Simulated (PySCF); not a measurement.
C7H15, charge +1, singlet, geometry from GFN2-xTB (a state made from the parent by changing its charge); PySCF with DF-CCSD/STO-3G.

PySCF was given this input:
```python
from pyscf import gto, scf, cc

mol = gto.M(
    atom='''
C     3.474209    0.403589    0.073672
C     2.176338   -0.207391   -0.431003
C     1.073349   -0.142870    0.645131
C    -0.132206   -0.868273    0.377157
C    -1.449952   -0.417704    0.693344
C    -1.881565    0.236072   -0.687774
C    -3.305219    0.746197   -0.541357
H     3.885700   -0.169066    0.900778
H     3.323034    1.429202    0.400547
H     4.208222    0.412304   -0.727173
H     1.827867    0.348381   -1.303439
H     2.344375   -1.241541   -0.733475
H     1.489605   -0.691360    1.512766
H     0.894021    0.878642    0.993261
H    -0.038680   -1.789121   -0.193796
H    -1.490567    0.352939    1.461501
H    -2.158761   -1.220437    0.890888
H    -1.208321    1.059544   -0.922677
H    -1.829753   -0.507159   -1.482412
H    -3.384507    1.491218    0.245281
H    -3.591382    1.210642   -1.483760
H    -4.000571   -0.061908   -0.333311
''',
    basis='sto-3g',
    charge=1,
    spin=0,
    verbose=4,
)

mf = scf.RHF(mol)
mf = mf.density_fit(auxbasis='def2-universal-jkfit')
mf.kernel()

mycc = cc.CCSD(mf)
mycc.kernel()
print('E(CCSD) = %.10f' % mycc.e_tot)
```

The log (banner, timings and long lists left out):

```
PySCF version 2.14.0

[INPUT] verbose = 4
[INPUT] num. atoms = 22
[INPUT] num. electrons = 56
[INPUT] charge = 1
[INPUT] spin (= nelec alpha-beta = 2S) = 0
[INPUT] symmetry False subgroup None
[INPUT] Mole.unit = angstrom
[INPUT] Symbol           X                Y                Z      unit          X                Y                Z       unit  Magmom
[...]
nuclear repulsion = 305.821488144824
number of shells = 36
number of NR pGTOs = 150
number of NR cGTOs = 50
basis = sto-3g
ecp = {}

******** <class 'pyscf.df.df_jk.DFRHF'> ********
method = DFRHF
initial guess = minao
damping factor = 0
level_shift factor = 0
DIIS = <class 'pyscf.scf.diis.CDIIS'>
diis_start_cycle = 1
diis_space = 8
diis_damp = 0
SCF conv_tol = 1e-09
SCF conv_tol_grad = None
SCF max_cycles = 50
direct_scf = False
Set gradient conv threshold to 3.16228e-05
Initial guess from minao.
******** <class 'pyscf.df.df.DF'> ********
auxbasis = def2-universal-jkfit
init E= -271.831672176607
[...]
cycle= 1 E= -270.284999546605  delta_E= 1.55  |g|= 0.41  |ddm|= 5.27
[...]
cycle= 2 E= -270.349548391697  delta_E= -0.0645  |g|=  0.1  |ddm|= 0.708
[...]
cycle= 3 E= -270.354236395174  delta_E= -0.00469  |g|= 0.0348  |ddm|= 0.179
[...]
cycle= 4 E= -270.354805696803  delta_E= -0.000569  |g|= 0.00668  |ddm|= 0.0667
[...]
cycle= 5 E= -270.354842812697  delta_E= -3.71e-05  |g|= 0.00298  |ddm|= 0.0138
[...]
cycle= 6 E= -270.354850106546  delta_E= -7.29e-06  |g|= 0.000392  |ddm|= 0.00866
[...]
cycle= 7 E= -270.354850255263  delta_E= -1.49e-07  |g|= 0.000153  |ddm|= 0.001
[...]
cycle= 8 E= -270.354850278881  delta_E= -2.36e-08  |g|= 5.07e-05  |ddm|= 0.000407
[...]
cycle= 9 E= -270.35485028265  delta_E= -3.77e-09  |g|= 1.53e-05  |ddm|= 0.000181
[...]
cycle= 10 E= -270.354850282979  delta_E= -3.29e-10  |g|= 3.99e-06  |ddm|= 5.62e-05
[...]
Extra cycle  E= -270.354850282994  delta_E= -1.52e-11  |g|= 1.98e-06  |ddm|= 7.56e-06
converged SCF energy = -270.354850282994

******** <class 'pyscf.cc.dfccsd.RCCSD'> ********
CC2 = 0
CCSD nocc = 28, nmo = 50
max_cycle = 50
direct = 0
conv_tol = 1e-07
conv_tol_normt = 1e-05
diis_space = 6
diis_start_cycle = 0
diis_start_energy_diff = 1e+09
Init t2, MP2 energy = -270.717738731697  E_corr(MP2) -0.362888448702356
Init E_corr(RCCSD) = -0.362888448704873
cycle = 1  E_corr(RCCSD) = -0.436368360844044  dE = -0.0734799121  norm(t1,t2) = 0.0777534
cycle = 2  E_corr(RCCSD) = -0.459946621954647  dE = -0.0235782611  norm(t1,t2) = 0.0274137
cycle = 3  E_corr(RCCSD) = -0.471775742234175  dE = -0.0118291203  norm(t1,t2) = 0.0130089
cycle = 4  E_corr(RCCSD) = -0.47388129118274  dE = -0.00210554895  norm(t1,t2) = 0.00421303
cycle = 5  E_corr(RCCSD) = -0.473719534312394  dE = 0.00016175687  norm(t1,t2) = 0.00188576
cycle = 6  E_corr(RCCSD) = -0.4736502149105  dE = 6.93194019e-05  norm(t1,t2) = 0.000742303
cycle = 7  E_corr(RCCSD) = -0.473616477069378  dE = 3.37378411e-05  norm(t1,t2) = 0.000245603
cycle = 8  E_corr(RCCSD) = -0.473606521386564  dE = 9.95568281e-06  norm(t1,t2) = 0.000101205
cycle = 9  E_corr(RCCSD) = -0.473602564053899  dE = 3.95733266e-06  norm(t1,t2) = 4.66345e-05
cycle = 10  E_corr(RCCSD) = -0.473606410397806  dE = -3.84634391e-06  norm(t1,t2) = 1.91205e-05
cycle = 11  E_corr(RCCSD) = -0.473607818381098  dE = -1.40798329e-06  norm(t1,t2) = 9.77434e-06
cycle = 12  E_corr(RCCSD) = -0.473608156529119  dE = -3.38148021e-07  norm(t1,t2) = 4.56385e-06
cycle = 13  E_corr(RCCSD) = -0.47360813673592  dE = 1.97931995e-08  norm(t1,t2) = 2.13067e-06
RCCSD converged
E(RCCSD) = -270.8284584197303  E_corr = -0.4736081367359199
E(CCSD) = -270.8284584197
```
